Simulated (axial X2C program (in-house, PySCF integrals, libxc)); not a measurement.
The numbers below are computed, except where a source is named.
SPaS⁻: input and output of an open-shell CI run

Program: an axial X2C code built on PySCF integrals.

Input and command:
```json
{"zs": [16, 91, 16], "q": -1, "bas": ["dyall-v2z", "dyall-v2z", "dyall-v2z"], "r0": 2.15, "metal": 1, "shells": [[3, [2, 3], 1], [0, [0], 1], [3, [1], 0]], "fix": 0, "emax": 3.5, "nroots": 6}
```
```bash
python soci.py task.json out
```

Keys: zs atomic numbers; q charge; bas basis sets; r0 starting distance in Å; metal index of the metal atom; shells open shells as [l, |m| values, electrons]; fix electron count of the first shell held; emax energy window in eV; nroots roots for each Ω.

Output at S–Pa–S held linear, both bonds 2.514 Å:

```
average of configuration f(δφ)1 s1 f(π)0
basis functions 254  fitting functions 1331
iter      average energy  largest gradient
   1     -28031.112863641   8.82e+00
   2     -28031.530592017   3.66e-02
   3     -28031.531817221   6.30e-02
   4     -28031.532616458   4.48e-03
   5     -28031.532650705   3.19e-03
   6     -28031.532657728   2.64e-04
   7     -28031.532658821   1.98e-04
   8     -28031.532659057   8.71e-05
   9     -28031.532659106   1.53e-05
converged
CI levels
2*Omega        energy/Eh    cm-1   g(par)  dipole/D  leading shell counts
    4    -28031.55018619        0   2.127  -12.075  {'1 1 0': 1.0}
    6    -28031.54764960      557   6.165  -12.075  {'1 1 0': 1.0}
    2    -28031.53768151     2744   0.202  -12.075  {'1 1 0': 1.0}
    4    -28031.53706571     2880   4.226  -12.075  {'1 1 0': 1.0}
    8    -28031.52877874     4698  10.003  -12.075  {'1 1 0': 1.0}
    6    -28031.52478320     5575   6.085  -12.075  {'1 1 0': 1.0}
    6    -28031.51833708     6990   7.754  -12.075  {'1 1 0': 1.0}
    4    -28031.51683643     7319   3.880  -12.075  {'1 1 0': 1.0}
    4    -28031.44151700    23850   5.779  -12.075  {'0 1 1': 1.0}
    2    -28031.43728030    24780   1.807  -12.075  {'0 1 1': 1.0}
    0    -28031.42196104    28142   0.000  -12.075  {'0 2 0': 0.997}
```

Dipoles in the output refer to the first atom as origin, so for this ion they depend on that choice.

There is no dynamic correlation: spin–orbit spacings and, for f shells, spacings inside one term are the most reliable numbers, splittings between terms come out too wide, and energies between configurations are not reliable, so the lowest level need not be the ground state of the molecule. At most 6 roots were kept for each Ω > 0 (twice that for Ω = 0) within 3.5 eV of the lowest, so higher up levels can be missing between those listed; levels with Ω > 0 are doubly degenerate and listed once, Ω = 0 levels singly. States that fill the shells left empty in the average are placed too high. For an anion, levels above electron detachment are held by the basis set. The molecule was held linear; bending was not examined.

Run time: the run behind this (3 atoms in its input) took 2.3 s on one thread of Arm Neoverse V1. The host was shared with other jobs.
